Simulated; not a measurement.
Values are calculated unless marked as measured or tabulated.
Species: Mg2+. Configuration: [Ne]. Level of theory: non-relativistic Kohn-Sham, LDA (Slater exchange, Perdew-Wang correlation), spin-polarised, spherical densities, point nucleus (a radial shooting solver on a logarithmic mesh with Libxc functionals).

Unscreened Slater integrals over Kohn-Sham orbitals (hartree). They are taken over the spin-up orbitals. Empty in this configuration: 3s.

integral      value
F0(2p,2p)    1.3515
F2(2p,2p)   0.61057
F0(2p,2s)    1.3176
G1(2p,2s)   0.79001
F0(2p,1s)    1.9331
G1(2p,1s)   0.24149
F0(2p,3s)   0.48236
G1(2p,3s)  0.037197
F0(2s,2s)    1.2988
F0(2s,1s)    1.8454
G0(2s,1s)   0.14139
F0(2s,3s)   0.48078
G0(2s,3s)  0.029041
F0(1s,1s)    7.1628
F0(1s,3s)   0.52748
G0(1s,3s)  0.013081
F0(3s,3s)   0.36329

Timing: the calculation behind this needed 0.12 s of wall time on one thread (processor not recorded).
